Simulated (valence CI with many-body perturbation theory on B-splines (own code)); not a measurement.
**Ac26+: electric-dipole lines**

Method: configuration interaction combined with many-body perturbation theory (CI+MBPT): three valence electrons over a frozen Dirac-Fock core [Kr] 4d10 4f14, a basis of 11 s, 11 p, 9 d, 7 f, 5 g, 2 h, 1 i functions for each j, with the one-electron correlation potential Σ1 (screened to all orders), the two-electron term Σ2, the three-electron term Σ3, Breit, model QED; selected single and double excitations, second order for the rest (own B-spline code, finite nucleus).

No measured spectrum was set against this ion. As an estimate, large intervals hold to a few tenths of a per cent, small ones and those within an open d or f shell to about a per cent. The list stops below the first excitations out of the core.

Lines 1 to 9 of 9 in falling wavelength, among levels below 1044500 cm⁻¹, chosen from the strongest by gf and those to the six lowest levels. Wavelengths and rates use the calculated energies. Electric multipoles are in the length gauge, E1 and E2 with the static RPA response of the core. Weak lines are less certain than strong ones. Lines between different terms over intervals too small for the method are left out, as are lines whose strength nearly cancels. The highest levels of a list are the least certain.

Levels are named by their leading jj configuration (3d3/2^4 stands for four electrons in 3d with j = 3/2), which in mixed levels can hold well under half, so a name can repeat and another be missing. Letters in brackets count levels of one name in rising energy.

| λ vac (Å) | Upper | Lower | A (s⁻¹) | S (a.u.) |
| --- | --- | --- | --- | --- |
| 2842 | (5s 5p1/2^2) J=1/2 | (5s^2 5p3/2) J=3/2 | 7.33e+04 | 1.66e-03 |
| 233.7 | (5s 5p1/2 5p3/2) J=3/2 [a] | (5s^2 5p3/2) J=3/2 | 1.51e+09 | 3.81e-02 |
| 214.3 | (5s 5p1/2 5p3/2) J=5/2 | (5s^2 5p3/2) J=3/2 | 8.85e+09 | 2.58e-01 |
| 205.1 | (5s 5p1/2^2) J=1/2 | (5s^2 5p1/2) J=1/2 | 1.90e+10 | 1.62e-01 |
| 193.1 | (5s 5p1/2 5p3/2) J=3/2 [b] | (5s^2 5p3/2) J=3/2 | 1.20e+10 | 1.71e-01 |
| 190.2 | (5s 5p1/2 5p3/2) J=1/2 | (5s^2 5p3/2) J=3/2 | 1.59e+10 | 1.08e-01 |
| 113.6 | (5s 5p1/2 5p3/2) J=3/2 [a] | (5s^2 5p1/2) J=1/2 | 1.81e+09 | 5.25e-03 |
| 103.1 | (5s 5p1/2 5p3/2) J=3/2 [b] | (5s^2 5p1/2) J=1/2 | 2.08e+11 | 4.49e-01 |
| 102.2 | (5s 5p1/2 5p3/2) J=1/2 | (5s^2 5p1/2) J=1/2 | 3.68e+11 | 3.88e-01 |

The calculation behind this took 74 s on one thread of Arm Neoverse V2. The host was shared with other jobs, which can slow a run.
